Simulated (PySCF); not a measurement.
Electrostatic solvation of a mixed set.

Level: PBE0/pcSseg-1 in PySCF, non-relativistic, each on one gas-phase PBE0-D3(BJ)/def2-SVP geometry that isn't relaxed in the solvent. The solvent is an IEF-PCM continuum (Bondi radii, 1.10 Å for H, scaled by 1.2). Specific hydrogen bonds and non-electrostatic terms are outside this model. Spin–orbit coupling is left out although an atom past zinc is present.

Question: Order them by E(solvent) − E(gas) in chloroform (ε = 4.711), most negative first (kJ/mol).
A. `c1c(C#N)cccc1Cl` (3-chlorobenzonitrile)
B. `[CH3:1][N+:2]([CH3:3])([GaH3-:4])[CH:5]1[CH2:6][CH2:7]1` with C1–N2–C5–C6 83°
C. `[CH3:1][CH2:2][CH2:3][C@@H:4]1[CH2:5][SiH2:6][NH:7][SiH2:8]1` with C1–C2–C3–C4 -178°, C2–C3–C4–C5 -62°, C3–C4–C5–Si6 -164°, C4–C5–Si6–N7 30°, C5–Si6–N7–Si8 -10°, Si6–N7–Si8–C4 -9°
D. `[CH2:1]=[CH:2][CH2:3][C@@H:4]([CH3:5])[GaH2-:6][NH3+:7]` with C1–C2–C3–C4 -112°, C2–C3–C4–C5 -72°, C3–C4–Ga6–N7 159°
E. `[CH3:1][SiH2:2]/[CH:3]=[CH:4]\[SiH2:5][N:6]([CH3:7])[CH3:8]` with C1–Si2–C3–C4 -99°, C3–C4–Si5–N6 48°, C4–Si5–N6–C7 -144°
F. `[CH3:1][CH2:2]/[CH:3]=[C:4](\[CH3:5])[GaH2-:6][NH3+:7]` with C1–C2–C3–C4 -174°, C3–C4–Ga6–N7 100°
G. `[CH3:1][N:2]([SiH2:3][SiH3:4])[CH:5]1[CH2:6][CH2:7][CH2:8]1` with C1–N2–Si3–Si4 -19°, C1–N2–C5–C6 -72°, N2–C5–C6–C7 -146°, C5–C6–C7–C8 21°, C6–C7–C8–C5 -21°, N2–C5–C8–C7 146°
H. `[CH3:1]/[CH:2]=[CH:3]/[CH2:4][SiH2:5][SiH2:6][NH:7][CH3:8]` with C2–C3–C4–Si5 -102°, C3–C4–Si5–Si6 53°, C4–Si5–Si6–N7 167°, Si5–Si6–N7–C8 -54°

Answer: D (-34.8), F (-32.8), A (-20.1), B (-17.3), H (-9.2), C (-6.6), E (-5.3), G (-3.8).

```tsv
SMILES	charge	ΔE (kJ/mol)	polarisation term (kJ/mol)	HOMO shift (eV)	dipole gas (D)	dipole solvent (D)	atoms
C=CC[C@@H](C)[GaH2-][NH3+]	0	-34.8	-39.4	-0.10	5.08	6.08	21
CC/C=[C](\C)[GaH2-][NH3+]	0	-32.8	-37.0	-0.10	4.87	5.78	21
N#Cc1cccc(Cl)c1	0	-20.1	-23.0	+0.17	3.96	4.86	13
C[N+](C)([GaH3-])C1CC1	0	-17.3	-19.9	-0.27	4.66	5.65	21
C/C=C/C[SiH2][SiH2]NC	0	-9.2	-9.7	+0.04	0.84	0.99	23
CCC[C@@H]1C[SiH2]N[SiH2]1	0	-6.6	-7.0	+0.05	0.17	0.21	23
C[SiH2]/C=C\[SiH2]N(C)C	0	-5.3	-5.7	+0.12	1.32	1.63	23
CN([SiH2][SiH3])C1CCC1	0	-3.8	-4.0	+0.09	1.31	1.53	23
```

Over the 8 neutral species the correlation coefficient of ΔE with the squared gas-phase dipole is -0.93. The polarisation term is half the interaction of the solute with the induced surface charges.

Cost: 16 timed runs behind this (PBE0/pcSseg-1 NMR shielding; inputs of 13 to 23 atoms) needed 22 s to 1.8 min of wall time each (median 76 s), on one thread of various AMD EPYC, Arm Neoverse and Intel Xeon processors (where recorded). Some hosts were shared, so the times are rough.
